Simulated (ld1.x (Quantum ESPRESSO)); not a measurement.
## phosphorus (P): PAW pseudisation with LDA (PZ), scalar-relativistic reference atom.

ld1.x (Quantum ESPRESSO) 7.5 was run on this input:

```
&input
   title='P', zed=15., rel=1, dft='PZ', iswitch=3,
   config='[Ne] 3s2 3p1',
   nld=2, rlderiv=1.10, eminld=-16.0, emaxld=5.0, deld=0.04
 /
 &inputp
   pseudotype=3, lpaw=.true., tm=.true., lloc=-1, rcloc=0.75,
   nlcc=.false.,
   which_augfun='PSQ', rmatch_augfun_nc=.true.,
   file_pseudopw='P.UPF', file_wfcaegen='ae.wfc', file_wfcncgen='nc.wfc', file_beta='beta', file_chi='chi', file_wfcusgen='us.wfc'
 /
4
2S  1  0   2.00   0.00  0.80  1.00  0.0
3S  2  0   2.00   0.00  0.80  1.00  0.0
2P  2  1   6.00   0.00  0.70  0.75  0.0
3P  3  1   1.00   0.00  0.70  0.75  0.0
 &test
   configts(1)='2s2 2p6 3s2 3p1'
 /
```

Command:

```bash
ld1.x < P.in > P.out
```

Resulting log (shortened: banner, matrices, multipoles, cross overlaps and the repeated all-electron block are left out):

```
Program LD1 v.7.5
     --------------------------- All-electron run ----------------------------

     P
     scalar relativistic calculation

     atomic number is 15.00
     dft =PZ   lsd =0 sic =0 latt =0  beta=0.20 tr2=1.0E-14
     Exchange-correlation= PZ
                           (   1   1   0   0   0   0   0)
     mesh =1147 r(mesh) = 101.18493 a.u. xmin = -7.00 dx = 0.01250
     1 Ry =  13.60569312 eV, c = 137.03599908

     n l     nl                  e(Ry)          e(Ha)          e(eV)
     1 0     1S 1( 2.00)      -154.3688       -77.1844     -2100.2951
     2 0     2S 1( 2.00)       -14.4548        -7.2274      -196.6671
     2 1     2P 1( 6.00)       -10.8856        -5.4428      -148.1062
     3 0     3S 1( 2.00)        -2.5002        -1.2501       -34.0166
     3 1     3P 1( 1.00)        -1.7931        -0.8965       -24.3959

     final scf error:  8.6E-15 reached in  16 iterations

     Etot =    -679.437371 Ry,    -339.718686 Ha,   -9244.216371 eV

     Ekin =     681.062113 Ry,     340.531056 Ha,    9266.322103 eV
     Encl =   -1601.400760 Ry,    -800.700380 Ha,  -21788.167309 eV
     Eh   =     283.357633 Ry,     141.678816 Ha,    3855.276997 eV
     Exc  =     -42.456357 Ry,     -21.228178 Ha,    -577.648163 eV

     normalization and overlap integrals

     s(1S/1S) =  1.000000  <r> =   0.1039  <r2> =    0.0145  r(max) =   0.0675
     s(2S/2S) =  1.000000  <r> =   0.5213  <r2> =    0.3241  r(max) =   0.4187
     s(2P/2P) =  1.000000  <r> =   0.4850  <r2> =    0.2954  r(max) =   0.3515
     s(3S/3S) =  1.000000  <r> =   1.7411  <r2> =    3.4797  r(max) =   1.4985
     s(3P/3P) =  1.000000  <r> =   1.9649  <r2> =    4.4866  r(max) =   1.6769

     ------------------------ End of All-electron run ------------------------

     --------------------- Generating PAW atomic setup --------------------

      Generating local potential from pseudized AE potential:
      Matching radius rcloc =   0.7500

      Local pseudo, rcloc= 0.753 Estimated cut-off energy=    41.10 Ry

      Computing core charge for PAW:

       r > 0.14 : true rho core
       r < 0.14 : rho core = a sin(br)/r    a=  86.52  b=  17.21

      Integrated core pseudo-charge :   1.18
      Wfc-us  2S rcutus= 0.992  Estimated cut-off energy=    55.13 Ry
      Wfc-us  3S rcutus= 0.992  Estimated cut-off energy=   116.75 Ry
      Wfc-us  2P rcutus= 0.753  Estimated cut-off energy=   143.21 Ry
      Wfc-us  3P rcutus= 0.753  Estimated cut-off energy=   266.28 Ry

     Required augmentation: PSQ   radius:    1.000000

     Q pseudized with Bessel functions
     Expected ecutrho=     593.6707 due to l1=  1   l2=  1

     Estimated PAW energy = -264.896377 Ryd

     ------------------- End of pseudopotential generation -------------------

     Computing logarithmic derivative in   1.10320
     Computing logarithmic derivative in   1.10320
     Computing the partial wave expansion
     R is outside the sphere for l=    0 j= 0.00
     R is outside the sphere for l=    0 j= 0.00
     R is outside the sphere for l=    1 j= 0.00
     R is outside the sphere for l=    1 j= 0.00

     ---------------------- Testing the pseudopotential ----------------------

     P
     scalar relativistic calculation

     atomic number is 15.00   valence charge is 13.00
     dft = SLA  PZ   NOGX NOGC   lsd =0 sic =0 latt =0  beta=0.20 tr2=1.0E-14
     mesh =1147 r(mesh) = 101.18493 xmin = -7.00 dx = 0.01250

     n l     nl             e AE (Ry)        e PS (Ry)    De AE-PS (Ry)
     1 0     2S   1( 2.00)      -14.45476      -14.45446       -0.00031
     2 1     2P   1( 6.00)      -10.88560      -10.88531       -0.00029
     2 0     3S   1( 2.00)       -2.50017       -2.50013       -0.00004
     3 1     3P   1( 1.00)       -1.79307       -1.79297       -0.00009

     eps = 2.7E-16  iter =  6

     Etot =    -679.437371 Ry,    -339.718686 Ha,   -9244.216371 eV
     Etotps =  -264.896435 Ry,    -132.448218 Ha,   -3604.099610 eV

     Ekin =     255.620180 Ry,     127.810090 Ha,    3477.889719 eV
     Encl =    -632.828299 Ry,    -316.414150 Ha,   -8610.067637 eV
     Ehrt =     154.768528 Ry,      77.384264 Ha,    2105.733096 eV
     Ecxc =     -42.456844 Ry,     -21.228422 Ha,    -577.654788 eV

     ---------------------- End of pseudopotential test ----------------------
```

The ghost test of this file was not conclusive. Its overlap operator is not positive definite in a basis up to 400 Ry (lowest eigenvalue s -0.12), so the file is unfit for use: the generalised eigenproblem breaks down once the basis is large enough, and its test numbers describe a broken file.

Generation and configuration tests took about 1.5 s on one core of a shared server CPU.
